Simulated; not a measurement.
Born–Oppenheimer molecular dynamics of ClH$_{5}$OSi$_{2}$ (9 atoms, charge 0, multiplicity 1). It starts from a relaxed structure.

Computed with RHF/def2-SVP.

| Quantity | Value |
| --- | --- |
| ensemble | NVT, Langevin thermostat |
| time step | 0.25 fs |
| steps asked | 100 |
| set temperature | 1500 K |
| friction | 0.5 /fs |
| seed | 776913 |

Frames 0.25 fs apart, positions in Å, forces in eV/Å.

Velocities at 10 fs (Å/ps):

```
Si 1.19 -2.09 -3.06
O -3.17 -7.13 0.13
Si 12.47 -4.83 9.62
H 31.75 26.25 40.72
H 50.67 14.03 8.11
H -0.77 -16.56 -14.33
Cl -3.77 -6.07 -2.16
H -23.71 9.82 11.44
H -12.77 6.48 -46.91
```

```xyz
9
Properties=species:S:1:pos:R:3:forces:R:3 time_fs=10 energy_less_start_eV=0.488 T=932
Si -0.083 -0.023 -0.235 0.07 -0.22 0.20
O -0.847 -0.202 1.154 -1.45 -0.33 2.25
Si -1.366 -0.407 2.743 1.33 -2.25 -1.21
H -2.569 -1.448 2.788 1.61 1.05 0.01
H -0.055 -0.719 3.503 -1.25 -0.38 -0.38
H -1.769 0.796 3.322 -0.90 1.72 0.53
Cl 1.939 -0.160 0.197 0.02 0.04 -0.38
H -0.447 1.297 -0.705 0.26 0.43 -0.57
H -0.537 -1.112 -1.095 0.31 -0.05 -0.45
9
Properties=species:S:1:pos:R:3:forces:R:3 time_fs=10.25 energy_less_start_eV=0.479 T=960
Si -0.083 -0.023 -0.236 -0.04 -0.19 0.15
O -0.848 -0.203 1.154 -1.43 -0.36 2.23
Si -1.363 -0.408 2.745 1.48 -2.16 -1.16
H -2.560 -1.444 2.799 1.54 0.97 -0.01
H -0.041 -0.719 3.506 -1.36 -0.34 -0.44
H -1.771 0.796 3.322 -0.87 1.68 0.52
Cl 1.938 -0.161 0.197 0.03 0.04 -0.39
H -0.454 1.301 -0.702 0.30 0.34 -0.55
H -0.540 -1.111 -1.106 0.35 0.02 -0.36
9
Properties=species:S:1:pos:R:3:forces:R:3 time_fs=10.5 energy_less_start_eV=0.464 T=1007
Si -0.083 -0.024 -0.236 -0.14 -0.21 0.05
O -0.848 -0.204 1.154 -1.43 -0.38 2.24
Si -1.360 -0.409 2.746 1.64 -1.95 -1.02
H -2.546 -1.438 2.809 1.44 0.87 -0.03
H -0.025 -0.720 3.507 -1.49 -0.30 -0.50
H -1.774 0.800 3.326 -0.79 1.51 0.44
Cl 1.938 -0.163 0.197 0.03 0.05 -0.39
H -0.463 1.303 -0.697 0.34 0.27 -0.53
H -0.542 -1.115 -1.113 0.39 0.13 -0.27
9
Properties=species:S:1:pos:R:3:forces:R:3 time_fs=10.75 energy_less_start_eV=0.449 T=1062
Si -0.082 -0.025 -0.236 -0.24 -0.34 -0.06
O -0.849 -0.205 1.154 -1.42 -0.39 2.22
Si -1.357 -0.408 2.747 1.82 -1.70 -0.85
H -2.529 -1.431 2.817 1.30 0.75 -0.04
H -0.009 -0.721 3.508 -1.61 -0.24 -0.56
H -1.777 0.806 3.331 -0.70 1.33 0.36
Cl 1.937 -0.164 0.196 0.03 0.06 -0.39
H -0.472 1.302 -0.693 0.37 0.25 -0.54
H -0.543 -1.125 -1.119 0.45 0.29 -0.14
9
Properties=species:S:1:pos:R:3:forces:R:3 time_fs=11 energy_less_start_eV=0.437 T=1281
Si -0.082 -0.025 -0.236 -0.35 -0.56 -0.12
O -0.849 -0.206 1.155 -1.36 -0.38 2.13
Si -1.354 -0.407 2.747 1.95 -1.46 -0.64
H -2.511 -1.431 2.825 1.16 0.66 -0.05
H 0.003 -0.728 3.511 -1.72 -0.17 -0.61
H -1.780 0.816 3.333 -0.60 1.08 0.25
Cl 1.938 -0.166 0.195 0.01 0.07 -0.40
H -0.486 1.298 -0.690 0.39 0.28 -0.57
H -0.546 -1.136 -1.124 0.53 0.47 -0.01
9
Properties=species:S:1:pos:R:3:forces:R:3 time_fs=11.25 energy_less_start_eV=0.432 T=1226
Si -0.082 -0.025 -0.238 -0.47 -0.79 -0.13
O -0.849 -0.207 1.157 -1.29 -0.37 2.01
Si -1.351 -0.406 2.747 2.01 -1.26 -0.44
H -2.494 -1.434 2.834 1.05 0.62 -0.06
H 0.010 -0.738 3.514 -1.79 -0.09 -0.65
H -1.783 0.827 3.335 -0.51 0.84 0.15
Cl 1.938 -0.166 0.195 -0.03 0.09 -0.42
H -0.503 1.291 -0.689 0.41 0.35 -0.59
H -0.554 -1.143 -1.133 0.61 0.61 0.13
9
Properties=species:S:1:pos:R:3:forces:R:3 time_fs=11.5 energy_less_start_eV=0.436 T=1534
Si -0.083 -0.023 -0.239 -0.58 -1.05 -0.08
O -0.848 -0.207 1.160 -1.20 -0.35 1.86
Si -1.348 -0.406 2.748 2.06 -1.06 -0.22
H -2.477 -1.437 2.840 0.95 0.58 -0.07
H 0.017 -0.749 3.518 -1.85 -0.02 -0.70
H -1.786 0.837 3.343 -0.40 0.58 0.03
Cl 1.938 -0.167 0.195 -0.07 0.11 -0.44
H -0.520 1.280 -0.689 0.42 0.51 -0.63
H -0.564 -1.144 -1.143 0.68 0.70 0.25
9
Properties=species:S:1:pos:R:3:forces:R:3 time_fs=11.75 energy_less_start_eV=0.454 T=1244
Si -0.083 -0.022 -0.240 -0.64 -1.33 0.00
O -0.846 -0.207 1.163 -1.12 -0.32 1.72
Si -1.345 -0.405 2.748 2.09 -0.79 0.02
H -2.466 -1.436 2.842 0.86 0.53 -0.06
H 0.026 -0.757 3.526 -1.94 0.05 -0.75
H -1.790 0.850 3.350 -0.28 0.29 -0.10
Cl 1.938 -0.167 0.195 -0.11 0.12 -0.47
H -0.535 1.266 -0.691 0.40 0.72 -0.68
H -0.576 -1.142 -1.148 0.74 0.74 0.32
9
Properties=species:S:1:pos:R:3:forces:R:3 time_fs=12 energy_less_start_eV=0.479 T=1138
Si -0.085 -0.021 -0.240 -0.67 -1.59 -0.03
O -0.843 -0.209 1.167 -1.07 -0.29 1.61
Si -1.342 -0.405 2.748 2.10 -0.55 0.26
H -2.458 -1.433 2.842 0.79 0.48 -0.06
H 0.032 -0.761 3.533 -2.00 0.09 -0.80
H -1.791 0.864 3.353 -0.19 0.04 -0.21
Cl 1.938 -0.167 0.195 -0.16 0.14 -0.49
H -0.548 1.253 -0.698 0.38 0.88 -0.70
H -0.590 -1.143 -1.155 0.82 0.81 0.42
9
Properties=species:S:1:pos:R:3:forces:R:3 time_fs=12.25 energy_less_start_eV=0.498 T=872
Si -0.086 -0.021 -0.240 -0.73 -1.76 -0.17
O -0.841 -0.210 1.169 -1.03 -0.27 1.48
Si -1.341 -0.405 2.747 2.07 -0.32 0.45
H -2.450 -1.434 2.842 0.71 0.45 -0.05
H 0.033 -0.766 3.533 -2.01 0.11 -0.80
H -1.793 0.877 3.356 -0.11 -0.20 -0.31
Cl 1.938 -0.166 0.196 -0.21 0.14 -0.51
H -0.559 1.245 -0.706 0.39 0.92 -0.68
H -0.602 -1.147 -1.168 0.91 0.93 0.58
9
Properties=species:S:1:pos:R:3:forces:R:3 time_fs=12.5 energy_less_start_eV=0.517 T=1227
Si -0.088 -0.021 -0.240 -0.83 -1.83 -0.28
O -0.840 -0.211 1.172 -0.97 -0.26 1.30
Si -1.340 -0.405 2.746 2.03 -0.13 0.64
H -2.441 -1.439 2.847 0.66 0.45 -0.06
H 0.031 -0.771 3.531 -1.99 0.14 -0.78
H -1.792 0.892 3.360 -0.04 -0.44 -0.41
Cl 1.939 -0.165 0.197 -0.27 0.15 -0.53
H -0.571 1.243 -0.711 0.43 0.88 -0.63
H -0.613 -1.148 -1.187 0.99 1.04 0.75
9
Properties=species:S:1:pos:R:3:forces:R:3 time_fs=12.75 energy_less_start_eV=0.539 T=1375
Si -0.089 -0.021 -0.241 -0.96 -1.85 -0.37
O -0.841 -0.212 1.175 -0.89 -0.26 1.06
Si -1.339 -0.404 2.746 1.94 0.04 0.83
H -2.433 -1.444 2.853 0.62 0.48 -0.07
H 0.026 -0.775 3.529 -1.93 0.14 -0.76
H -1.786 0.908 3.366 0.00 -0.66 -0.51
Cl 1.939 -0.163 0.197 -0.32 0.14 -0.54
H -0.580 1.243 -0.715 0.47 0.82 -0.58
H -0.624 -1.146 -1.211 1.07 1.14 0.93
```

Of the whole run (25 fs, mean temperature of the second half 1444 K): A run of 0.025 ps of so small a system gives no equilibrium averages. The friction is so strong that the motion is overdamped, so the time scale means little.

Time of the run: 2.3 min on 1 thread of Arm Neoverse V2, on a shared host, peak memory 0.17 GiB.
